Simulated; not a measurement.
Ds, configuration [Rn] 5f14 6d9 7s1 (a chosen configuration; the ground configuration is not known).

All-electron calculation, scalar-relativistic Kohn-Sham, r2SCAN, spin-unpolarised, spherical densities, finite nucleus; meta-GGA in the generalised Kohn-Sham scheme; Fermi nuclear charge, rms radius 6.05 fm (estimated from 0.836 A^(1/3) + 0.57 fm). Program: a radial shooting solver on a logarithmic mesh with Libxc functionals.

Energy parts (eV):
total: -1215805.31
kinetic: 1584236.54
electron-nucleus: -3218208.60
Hartree: 436093.94
exchange-correlation: -17927.19

Orbitals (lengths in bohr, moments of r in powers of bohr):
orbital  occ.  eigenvalue (eV)       <r^4>
1s          2        -183101.6   6.992e-08
2s          2        -36979.84   8.616e-06
2p          6        -28144.67  0.00001010
3s          2        -9873.715   0.0003056
3p          6        -7504.781   0.0004421
3d         10        -6005.223   0.0003559
4s          2        -2793.952    0.005723
4p          6        -2025.417    0.009099
4d         10        -1451.995     0.01111
4f         14        -912.1990     0.01029
5s          2        -706.3499     0.08552
5p          6        -454.1433      0.1533
5d         10        -247.0711      0.2676
5f         14         -56.5108      0.7551
6s          2        -119.6974       1.617
6p          6         -53.9359       4.316
6d          9          -5.8393       38.10
7s          1          -8.0852       99.66

The highest occupied level is 6d at -5.839 eV. The electron density at the nucleus is 3.361e+07 e/bohr^3 (large components only). The density falls to 0.001 e/bohr^3 at r = 4.41 bohr. Summed over all electrons, <r^2> = 78.91 bohr^2, which gives a Langevin (diamagnetic) susceptibility term of -62.5 x 10^-6 cm^3/mol.

Timing: the calculation behind this took 0.22 s of wall time on one thread (processor not recorded).
